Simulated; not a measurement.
C2H4AlBrO, SMILES `O=[C]([AlH2])CBr`, one more setting.

```yaml
crystal:
  periodic: [false, false, false]
  atoms:
    - {symbol: O, position_ang: [-0.157282, -1.312470, 1.636533]}
    - {symbol: C, position_ang: [-0.048626, -0.545388, 0.715727]}
    - {symbol: Al, position_ang: [0.739775, 1.334414, 0.535324]}
    - {symbol: C, position_ang: [-0.598213, -1.006078, -0.653578]}
    - {symbol: Br, position_ang: [-0.240566, 0.506538, -1.852922]}
    - {symbol: H, position_ang: [-0.167704, 2.561233, 0.965600]}
    - {symbol: H, position_ang: [2.306820, 1.460678, 0.329400]}
    - {symbol: H, position_ang: [-1.674815, -1.172158, -0.643038]}
    - {symbol: H, position_ang: [-0.070990, -1.873070, -1.050046]}
basis:
  gaussian: {orbitals: def2-SVP, final_grid: {core_spheres: 8, valence_spheres: 7, degree: 23}, point_charges: [{charge: 1.00, position_ang: [6.947, 0.385, 0.752]}]}
hamiltonian: {xc: {name: B97}}
output: {forces: true}
```

```sh
$ dft run in.yaml --threads 4 --pin off --events-out ev --progress --plain --max-ram 10444MiB
```

Output, abridged:

```
Functional definition: B97
1090 factors; integrals over basis functions are off by at most 1.5e-3 eV
mean field evaluation 1: about -80804.1900 eV, gradient 4.7e1 eV
mean field evaluation 2: about -80782.7103 eV, gradient 1.1e2 eV
mean field evaluation 4: about -80809.0401 eV, gradient 9.8e0 eV
mean field evaluation 8: about -80809.3519 eV, gradient 6.9e-1 eV
mean field evaluation 16: about -80809.3531 eV, gradient 1.3e-4 eV
mean field -80809.35310351 eV, -2969.6889520071 hartree, gradient 3.1e-5 eV, S^2 0.000000; 0 other end points of the search recorded, 0 dependent functions left out
reference -80809.35312663 eV, -2969.6889528567 hartree; 36, 36 occupied and 76, 76 virtual orbitals, 1090 factors
Total energy: -80809.35312663 eV, -2969.6889528567 hartree
Atom 0 at    -0.157282    -1.312470     1.636533 Å, force     0.029549    -0.301124     0.542293 eV/Å
Atom 1 at    -0.048626    -0.545388     0.715727 Å, force     0.155007     0.129028    -0.087828 eV/Å
Atom 2 at     0.739775     1.334414     0.535324 Å, force    -0.335017     0.132324    -0.010187 eV/Å
Atom 3 at    -0.598213    -1.006078    -0.653578 Å, force     0.013226     0.155835    -0.015115 eV/Å
Atom 4 at    -0.240566     0.506538    -1.852922 Å, force     0.051890     0.273108    -0.358930 eV/Å
Atom 5 at    -0.167704     2.561233     0.965600 Å, force     0.097459     0.050412     0.034187 eV/Å
Atom 6 at     2.306820     1.460678     0.329400 Å, force     0.296729    -0.001656     0.035650 eV/Å
Atom 7 at    -1.674815    -1.172158    -0.643038 Å, force    -0.399873    -0.103865    -0.005702 eV/Å
Atom 8 at    -0.070990    -1.873070    -1.050046 Å, force     0.147420    -0.352738    -0.137861 eV/Å
Dipole moment:    -0.374920    -0.166102    -0.524469 e Å
```

It took 1.4 s on 4 threads of an Arm Neoverse V2 on a shared host, with 0.2 GiB of host memory at the peak.
